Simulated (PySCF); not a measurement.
Structure with atom numbers: `[BH3-:1][PH+:2]([CH3:3])[CH3:4]`. Each H is labelled by its parent atom.

Geometry: PBE0-D3(BJ)/def2-SVP; GIAO shifts from PySCF 2.14.0 with density-fitted response routines, gas phase, non-relativistic, averaged over equivalent atoms.

At PBE0/cc-pVDZ (110 basis functions, 7.7 s wall time on 1 thread of an Arm Neoverse V1, shared host):
| atoms | δ (ppm) |
| --- | --- |
| B1 | -41.8 |
| P2 | -41.0 |
| C3/C4 | 10.2 |
| H(P2) | 4.66 |
| H(C3)/H(C4) | 1.16 |
| H(B1) | 0.85 |

Referencing at the same level of theory: ¹¹B (113.82 ppm) vs BF3·OEt2; H3PO4 for ³¹P (389.39 ppm); TMS for ¹³C (196.75 ppm) and ¹H (31.29 ppm).

Q: What do these become at PBE0/aug-cc-pVDZ?

A: 
| atoms | δ at PBE0/aug-cc-pVDZ | change |
| --- | --- | --- |
| B1 | -42.4 | -0.6 |
| P2 | -55.9 | -14.9 |
| C3/C4 | 10.7 | +0.5 |
| H(P2) | 4.84 | +0.18 |
| H(C3)/H(C4) | 1.24 | +0.08 |
| H(B1) | 0.92 | +0.07 |

Shifts are taken against calculated references (same method and geometry level): BF3·OEt2 for ¹¹B (σ = 110.17 ppm); ³¹P (σ = 372.04 ppm) vs H3PO4; ¹³C (σ = 195.12 ppm) and ¹H (σ = 31.39 ppm) against TMS.

The largest change is at P2 (phosphorus bonded to 2 C, B, H). Cost: 186 basis functions, 15 s wall time on 1 thread of an Arm Neoverse V1, shared host.

Experimental scales use liquid or dissolved standards, which lie at an offset from isolated H3PO4.
